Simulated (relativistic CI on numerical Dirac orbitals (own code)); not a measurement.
Forbidden transitions in At22+

Computed by Dirac-Coulomb-Breit CI, separate exchange-only KLI orbitals for each configuration, QED by a radiative potential, unscaled Slater integrals (own radial code, finite nucleus).

CI space (outside the closed core [Kr] 4d10): 4f¹⁴5s²5p, 4f¹⁴5s5p², 4f¹⁴5s²5d, 4f¹⁴5s5p5d, 4f¹⁴5s²5f, 4f¹³5s²5p², 4f¹⁴5s5p5f, 4f¹⁴5s²5g, 4f¹⁴5p²5d, 4f¹⁴5s²6s, 4f¹⁴5s5d², 4f¹⁴5s5p5g, 4f¹³5s²5p5d, 4f¹⁴5s²6p, 4f¹⁴5p²6s, 4f¹⁴5s5p6s, 4f¹⁴5s²6d, 4f¹⁴5s5d6s, 4f¹⁴5s5p6p, 4f¹⁴5p³, 4f¹³5p⁴, 4f¹⁴5p5d², 4f¹⁴5d³, 4f¹⁴5d²5f, 4f¹³5p²5d², 4f¹⁴5p5f², 4f¹⁴5d5f², 4f¹⁴5f³, 4f¹³5p²5f², 4f¹⁴5p²5f, 4f¹³5p³5f, 4f¹⁴5s5d5f. Double excitations out of closed p, d and f shells are left out; levels of such configurations are missing from the list, as are those of other unlisted configurations, and high levels can miss mixing partners. These lack a partner that the ground configuration has and come out too high: 4f¹³5s²5p5d, 4f¹⁴5s²5g, 4f¹⁴5s²6s, 4f¹⁴5s²6p, 4f¹⁴5s²6d.

| λ vac (Å) | Lower | Upper | Type | A (s⁻¹) | gf | Branching (%) |
| --- | --- | --- | --- | --- | --- | --- |
| 81.149 | 4f¹⁴5s²5p ²P°1/2 [1] | 4f¹³5s²5p² ⁴G°5/2 [26] | E2 | 5.96e+05 | 3.53e-06 | 4.0 |
| 83.821 | 4f¹⁴5s²5p ²P°1/2 [1] | 4f¹³5s²5p² ²D°5/2 [20] | E2 | 5.76e+05 | 3.64e-06 | 2.0 |
| 83.875 | 4f¹⁴5s²5p ²P°3/2 [2] | 4f¹³5s²5p² ²F°7/2 [42] | E2 | 1.89e+06 | 1.59e-05 | 10.7 |
| 85.358 | 4f¹⁴5s²5p ²P°1/2 [1] | 4f¹³5s²5p² ²F°5/2 [16] | E2 | 1.80e+06 | 1.18e-05 | 4.7 |
| 106.59 | 4f¹⁴5s²5p ²P°3/2 [2] | 4f¹³5s²5p² ²F°5/2 [31] | E2 | 5.11e+05 | 5.22e-06 | 4.1 |
| 107.04 | 4f¹⁴5s²5p ²P°3/2 [2] | 4f¹³5s²5p² ²G°7/2 [30] | E2 | 1.84e+05 | 2.52e-06 | 12.1 |
| 108.38 | 4f¹⁴5s²5p ²P°1/2 [1] | 4f¹³5s²5p² ²F°5/2 [9] | E2 | 4.08e+05 | 4.31e-06 | 62.3 |
| 110.23 | 4f¹⁴5s²5p ²P°3/2 [2] | 4f¹³5s²5p² ⁴G°7/2 [25] | E2 | 3.05e+05 | 4.44e-06 | 2.8 |
| 288.56 | 4f¹³5s²5p² ⁴F°9/2 [15] | 4f¹³5s²5p² ²G°9/2 [41] | M1 | 1.87e+05 | 2.34e-05 | 27.8 |
| 289.84 | 4f¹³5s²5p² ⁴F°9/2 [15] | 4f¹³5s²5p² ⁴G°11/2 [40] | E2 | 2.29e+04 | 3.46e-06 | 3.4 |
| 289.84 | 4f¹³5s²5p² ⁴F°9/2 [15] | 4f¹³5s²5p² ⁴G°11/2 [40] | M1 | 2.22e+05 | 3.36e-05 | 33.2 |
| 295.79 | 4f¹³5s²5p² ⁴G°7/2 [25] | 4f¹³5s²5p² ²G°9/2 [52] | E2 | 1.41e+04 | 1.85e-06 | 2.1 |
| 295.79 | 4f¹³5s²5p² ⁴G°7/2 [25] | 4f¹³5s²5p² ²G°9/2 [52] | M1 | 2.95e+05 | 3.87e-05 | 43.4 |
| 296.52 | 4f¹³5s²5p² ²F°7/2 [8] | 4f¹³5s²5p² ²G°9/2 [23] | E2 | 2.70e+04 | 3.56e-06 | 48.0 |
| 296.52 | 4f¹³5s²5p² ²F°7/2 [8] | 4f¹³5s²5p² ²G°9/2 [23] | M1 | 2.91e+04 | 3.84e-06 | 51.8 |
| 303.56 | 4f¹³5s²5p² ²G°7/2 [17] | 4f¹³5s²5p² ²G°9/2 [41] | M1 | 2.31e+05 | 3.19e-05 | 34.3 |
| 305.58 | 4f¹⁴5s5p² ⁴P3/2 [4] | 4f¹⁴5s5p² ⁴P5/2 [10] | M1 | 1.59e+05 | 1.34e-05 | 5.5 |
| 307.79 | 4f¹³5s²5p² ²H°9/2 [28] | 4f¹³5s²5p² ²G°9/2 [52] | E2 | 2.58e+04 | 3.67e-06 | 3.8 |
| 307.79 | 4f¹³5s²5p² ²H°9/2 [28] | 4f¹³5s²5p² ²G°9/2 [52] | M1 | 2.46e+05 | 3.50e-05 | 36.2 |
| 308.91 | 4f¹³5s²5p² ²H°11/2 [19] | 4f¹³5s²5p² ²G°9/2 [41] | E2 | 2.49e+04 | 3.56e-06 | 3.7 |
| 308.91 | 4f¹³5s²5p² ²H°11/2 [19] | 4f¹³5s²5p² ²G°9/2 [41] | M1 | 7.42e+04 | 1.06e-05 | 11.0 |
| 310.38 | 4f¹³5s²5p² ²H°11/2 [19] | 4f¹³5s²5p² ⁴G°11/2 [40] | E2 | 2.25e+04 | 3.90e-06 | 3.4 |
| 310.38 | 4f¹³5s²5p² ²H°11/2 [19] | 4f¹³5s²5p² ⁴G°11/2 [40] | M1 | 2.34e+05 | 4.06e-05 | 35.0 |
| 311.98 | 4f¹³5s²5p² ²F°7/2 [8] | 4f¹³5s²5p² ²H°11/2 [19] | E2 | 2.48e+04 | 4.35e-06 | 99.8 |
| 312.20 | 4f¹⁴5s²5p ²P°1/2 [1] | 4f¹⁴5s²5p ²P°3/2 [2] | E2 | 3.26e+04 | 1.91e-06 | 10.3 |
| 312.20 | 4f¹⁴5s²5p ²P°1/2 [1] | 4f¹⁴5s²5p ²P°3/2 [2] | M1 | 2.83e+05 | 1.66e-05 | 89.7 |
| 314.44 | 4f¹³5s²5p² ²F°5/2 [9] | 4f¹³5s²5p² ²H°9/2 [28] | E2 | 2.34e+04 | 3.47e-06 | 90.6 |
| 314.46 | 4f¹³5s²5p² ²D°5/2 [20] | 4f¹³5s²5p² ²G°9/2 [41] | E2 | 1.61e+04 | 2.39e-06 | 2.4 |
| 317.63 | 4f¹³5s²5p² ²F°7/2 [8] | 4f¹³5s²5p² ²G°7/2 [17] | M1 | 3.49e+05 | 4.22e-05 | 3.4 |
| 320.98 | 4f¹³5s²5p² ²F°7/2 [22] | 4f¹³5s²5p² ²G°9/2 [41] | M1 | 5.97e+04 | 9.21e-06 | 8.9 |
| 321.46 | 4f¹³5s²5p² ²G°7/2 [30] | 4f¹³5s²5p² ²G°9/2 [52] | M1 | 6.77e+04 | 1.05e-05 | 9.9 |
| 322.96 | 4f¹³5s²5p² ²F°5/2 [9] | 4f¹³5s²5p² ⁴G°5/2 [26] | M1 | 3.13e+05 | 2.93e-05 | 2.1 |
| 325.71 | 4f¹³5s²5p² ²G°9/2 [23] | 4f¹³5s²5p² ²G°9/2 [41] | M1 | 5.02e+04 | 7.99e-06 | 7.5 |
| 327.35 | 4f¹³5s²5p² ²G°9/2 [23] | 4f¹³5s²5p² ⁴G°11/2 [40] | M1 | 1.43e+05 | 2.76e-05 | 21.4 |
| 328.02 | 4f¹³5s²5p² ²F°5/2 [9] | 4f¹³5s²5p² ⁴G°7/2 [25] | M1 | 3.47e+05 | 4.48e-05 | 3.2 |
| 335.90 | 4f¹³5s²5p² ²F°7/2 [8] | 4f¹³5s²5p² ⁴F°9/2 [15] | M1 | 3.13e+05 | 5.30e-05 | 99.7 |
| 345.46 | 4f¹⁴5s5p² ²D5/2 [5] | 4f¹⁴5s5p² ⁴P5/2 [10] | M1 | 1.89e+05 | 2.03e-05 | 6.5 |
| 354.90 | 4f¹⁴5s5p5d ⁴P°5/2 [36] | 4f¹⁴5s5p5d ⁴F°9/2 [59] | E2 | 7.86e+03 | 1.48e-06 | 3.1 |
| 354.99 | 4f¹³5s²5p5d ⁴G11/2 [88] | 4f¹³5s²5p5d ⁴I15/2 [130] | E2 | 1.34e+04 | 4.05e-06 | 4.6 |
| 362.02 | 4f¹³5s²5p5d ⁴I13/2 [91] | 4f¹³5s²5p5d ⁴I15/2 [130] | M1 | 2.70e+05 | 8.47e-05 | 92.8 |
| 390.58 | 4f¹⁴5s5p5d ⁴F°7/2 [38] | 4f¹⁴5s5p5d ⁴F°9/2 [59] | E2 | 5.60e+03 | 1.28e-06 | 2.2 |
| 390.58 | 4f¹⁴5s5p5d ⁴F°7/2 [38] | 4f¹⁴5s5p5d ⁴F°9/2 [59] | M1 | 2.35e+05 | 5.37e-05 | 92.3 |
| 421.90 | 4f¹⁴5s5p² ²D3/2 [6] | 4f¹⁴5s5p² ⁴P5/2 [10] | M1 | 6.25e+04 | 1.00e-05 | 2.1 |
| 1872.7 | 4f¹³5s²5p² ²H°11/2 [19] | 4f¹³5s²5p² ²H°9/2 [28] | M1 | 2.18e+03 | 1.15e-05 | 8.5 |

Terms are leading LS components. Brackets give the number of a level in order of energy, since labels repeat. The list gives strong lines, with weight on those to low levels, among the lowest 400 of 4355 levels, so that lines to higher ones, which can be the strongest, are missing. Levels whose partners in the same complex of configurations lie outside the list can be far off, and so can their lines. Rates are taken at the computed energies, electric ones in the length gauge.

At this charge energies of transitions that change n are usually good to better than 1 %, and those within a shell (Δn = 0) to a few per cent.

LS names give the leading component of a level, which can be under half, so a name can repeat, a term be missing and a line seem to break the LS rules.

The run behind this took 5.1 s (wall time) on one thread of Intel Xeon 6975P-C (Granite Rapids). The host was shared with other jobs, which can slow a run.
